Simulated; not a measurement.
Reactions of BFH4SeSi (`FB([SiH3])[SeH]`).

Isolated molecules relaxed with PBE0-D4/def2-TZVP; ΔE leaves out vibrations. CCSD(T)/CBS adds triple-zeta CCSD(T) − MP2 to the extrapolated MP2 energy (def2 sets, frozen cores). This one scheme is used for every species. DFT in def2-TZVPP. B3LYP here is the variant with VWN-RPA as its local correlation; programs differ in this. Elements past krypton have def2 core potentials. For Se, Sn outer-core shells are correlated without core-valence functions, which leaves a few kJ/mol of doubt a bond. Scalar relativity is left out up to krypton. One conformer a species, not always the lowest.

| reaction | B2PLYP (kcal/mol) | PBE0-D4 (kcal/mol) | HF/CBS(def2) (kcal/mol) | B3LYP-D4 (kcal/mol) | CCSD(T)/CBS(def2) (kcal/mol) |
| --- | --- | --- | --- | --- | --- |
| `FB([SiH3])[SeH]` + `C[SiH]1BS1` → `CB(F)[SiH3]` + `[SeH][SiH]1BS1` | 0.7 | 0.3 | -0.9 | 0.3 | 0.8 |
| `FB([SiH3])[SeH]` + `CC` → `CC[SeH]` + `FB[SiH3]` | 30.2 | 31.4 | 27.4 | 30.3 | 30.1 |
| `FB([SiH3])[SeH]` + `O=CO[SiH3]` → `FB[SiH3]` + `O=C([SeH])O[SiH3]` | 24.5 | 25.1 | 24.6 | 23.8 | 25.8 |
| `FB([SiH3])[SeH]` + `C[SiH2][SiH2]O` → `OB(F)[SiH3]` + `C[SiH2][SiH2][SeH]` | -14.2 | -16.1 | -15.2 | -14.7 | -14.6 |
| `FB([SiH3])[SeH]` + `C[SiH](F)S` → `C[Si](F)([SiH3])S` + `FB[SeH]` | -3.4 | -4.7 | -3.2 | -4.3 | -3.7 |
| `FB([SiH3])[SeH]` + `BO` → `OBB(F)[SiH3]` + H₂Se | 27.1 | 26.4 | 24.9 | 26.3 | 27.4 |
| `FB([SiH3])[SeH]` + `OBC[SiH3]` → `OBB(F)[SiH3]` + `[SiH3]C[SeH]` | 43.3 | 43.7 | 41.2 | 42.5 | 43.4 |
| `FB([SiH3])[SeH]` + `[OH][SnH2][SH]` → `[SH][SnH2][SeH]` + `OB(F)[SiH3]` | -30.9 | -31.8 | -35.2 | -31.5 | -30.6 |
| `FB([SiH3])[SeH]` + `[AlH3]` → H₂Se + `F[B]([AlH2])[SiH3]` | 28.9 | 27.6 | 27.5 | 28.1 | 28.8 |
| `FB([SiH3])[SeH]` + `[AlH2][SiH]1C[SiH2]1` → `F[B]([AlH2])[SiH3]` + `[SeH][SiH]1C[SiH2]1` | 25.4 | 27.8 | 15.6 | 24.9 | 26.4 |

Largest T1 diagnostic: 0.016, for `O=CO[SiH3]`.

Wall-clock times of runs on species here (3 to 12 atoms): PBE0-D4/def2-TZVPP single point (26 runs), 0.35 to 9 s each; B3LYP-D4/def2-TZVPP single point (26 runs), 0.5 to 14 s each; PBE0-D4/def2-TZVP relaxation (26 runs), 1.1 s to 2.3 min each; CCSD(T)/def2-TZVPP single point (26 runs), 0.85 s to 8 min each; PBE0-D4/def2-TZVP vibrational analysis (20 runs), 4.5 s to 6.6 min each. They ran on 2 to 4 threads of various AMD EPYC, Arm Neoverse and Intel Xeon processors (where recorded). Some hosts were shared, so the times are rough. The program was a development build.
